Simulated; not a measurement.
The table gives one normalised radial function P(r) = r R(r) of Bk in [Rn] 5f9 7s2 (r in bohr). Calculated with a radial shooting solver on a logarithmic mesh with Libxc functionals: scalar-relativistic Kohn-Sham, LB94 model potential, spin-unpolarised, spherical densities, finite nucleus; Fermi nuclear charge, rms radius 5.82 fm (estimated from 0.836 A^(1/3) + 0.57 fm).

| r | P |
|---|---|
| 0.001349 | 0.0111 |
| 0.001583 | 0.0142 |
| 0.001858 | 0.0183 |
| 0.00218 | 0.0235 |
| 0.002559 | 0.0300 |
| 0.002979 | 0.0379 |
| 0.003496 | 0.0484 |
| 0.004102 | 0.0615 |
| 0.004814 | 0.0778 |
| 0.005649 | 0.0980 |
| 0.00663 | 0.1226 |
| 0.00778 | 0.1522 |
| 0.00913 | 0.1871 |
| 0.01071 | 0.2272 |
| 0.01257 | 0.2717 |
| 0.01475 | 0.3188 |
| 0.01731 | 0.3653 |
| 0.02032 | 0.4061 |
| 0.02384 | 0.4341 |
| 0.02798 | 0.4399 |
| 0.03284 | 0.4130 |
| 0.03853 | 0.3431 |
| 0.04522 | 0.2234 |
| 0.05307 | 0.0546 |
| 0.06227 | -0.1500 |
| 0.07308 | -0.3606 |
| 0.08508 | -0.5245 |
| 0.09984 | -0.6059 |
| 0.1172 | -0.5447 |
| 0.1375 | -0.3186 |
| 0.1613 | 0.0440 |
| 0.1893 | 0.4525 |
| 0.2222 | 0.7702 |
| 0.2607 | 0.8595 |
| 0.306 | 0.6417 |
| 0.3591 | 0.1438 |
| 0.4214 | -0.4948 |
| 0.4945 | -1.0719 |
| 0.5803 | -1.4130 |
| 0.681 | -1.4479 |
| 0.7991 | -1.2261 |
| 0.9378 | -0.8752 |
| 1.101 | -0.5289 |
| 1.291 | -0.2697 |
| 1.516 | -0.1150 |
| 1.779 | -0.0404 |
| 2.087 | -0.0114 |
| 2.43 | -0.0027 |
| 2.851 | -0.0005 |
| 3.346 | -0.0001 |
| 3.927 | 0.0000 |
| 4.608 | 0.0000 |
| 5.407 | 0.0000 |
| 6.346 | 0.0000 |
| 7.447 | 0.0000 |
| 8.739 | 0.0000 |
| 10.26 | 0.0000 |
| 12.03 | 0.0000 |

Which n and l does it have? It may be an empty orbital.

Answer. n = 5, l = 1: the number of nodes gives n - l - 1 = 3, the rise at small r (about r^(l+1), flatter next to the nucleus through relativity) gives l, and the extent must fit the shell. The curve is that of 5p. 5p: eigenvalue -258.06 eV, 3 radial nodes at r = 0.0555, 0.159, 0.373 bohr, <r> = 0.678 bohr, 90 % of the charge inside 0.964 bohr.

The run behind this took 1.1 s on one thread (processor not recorded).
